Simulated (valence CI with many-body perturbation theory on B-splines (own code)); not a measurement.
Which ion has this spectrum?

A relativistic CI+MBPT calculation for an atom or ion with 22 electrons gives these levels (× 10³ cm⁻¹):

```csv
J,Parity,E,g
0,even,0.00,
1,even,2200.2,1.48
4,even,2318.9,1.03
2,even,2386.3,1.15
3,even,2419.0,1.07
2,even,4488.8,1.34
0,even,4502.7,
4,even,4520.0,1.11
3,even,4553.4,1.19
5,even,4570.1,1.07
6,even,4591.1,1.05
1,even,4667.6,1.00
3,even,4674.9,1.02
4,even,4682.3,1.02
```

The energies are calculated, and their last digits are not significant.

Q: Which is it?
A. Cm74+
B. Fm78+
C. Es77+
D. Cf76+

A: C. Es77+, ground level (3d3/2^4) J=0.

The run behind this took 20 s of wall time on one thread of Intel Xeon at 2.3 GHz. The host was shared with other jobs, which can slow a run.
